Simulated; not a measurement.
Results of a calculation; reference values are marked as such.
The mean radii <r> (bohr) of the occupied orbitals of an atom or ion are listed with their occupations. Code: a radial shooting solver on a logarithmic mesh with Libxc functionals. Model: Dirac Kohn-Sham, PBE, spin-unpolarised, spherical densities, finite nucleus; Fermi nuclear charge, rms radius of each element as measured or else 0.836 A^(1/3) + 0.57 fm.

| orbital | occ. | <r> |
|---|---|---|
| 1s1/2 | 2 | 0.01505 |
| 2s1/2 | 2 | 0.06253 |
| 2p1/2 | 2 | 0.05103 |
| 2p3/2 | 4 | 0.06045 |
| 3s1/2 | 2 | 0.1626 |
| 3p1/2 | 2 | 0.1532 |
| 3p3/2 | 4 | 0.1703 |
| 3d3/2 | 4 | 0.1475 |
| 3d5/2 | 6 | 0.1526 |
| 4s1/2 | 2 | 0.3565 |
| 4p1/2 | 2 | 0.3563 |
| 4p3/2 | 4 | 0.3914 |
| 4d3/2 | 4 | 0.3923 |
| 4d5/2 | 6 | 0.4032 |
| 4f5/2 | 6 | 0.4041 |
| 4f7/2 | 8 | 0.4098 |
| 5s1/2 | 2 | 0.7676 |
| 5p1/2 | 2 | 0.8080 |
| 5p3/2 | 4 | 0.8898 |
| 5d3/2 | 4 | 1.038 |
| 5d5/2 | 5 | 1.070 |
| 6s1/2 | 2 | 1.746 |
| 6p1/2 | 2 | 1.966 |
| 6p3/2 | 2 | 2.172 |

Name the element and its charge. Open shells, if any, fill j = l - 1/2 first.

Answer. Z = 86, radon, charge +3: Rn3+ in [Xe] 4f14 5d9 6s2 6p4. The 1s radius gives Z: for a bare nucleus <r> = (2 gamma + 1)/(2Z) with gamma = sqrt(1 - (Z/c)^2), 0.01487 bohr for Z = 86, and screening makes it slightly larger (0.01505 here). The occupations add up to 83, and the charge is Z minus that.

The calculation behind this took 0.21 s on one thread (processor not recorded).
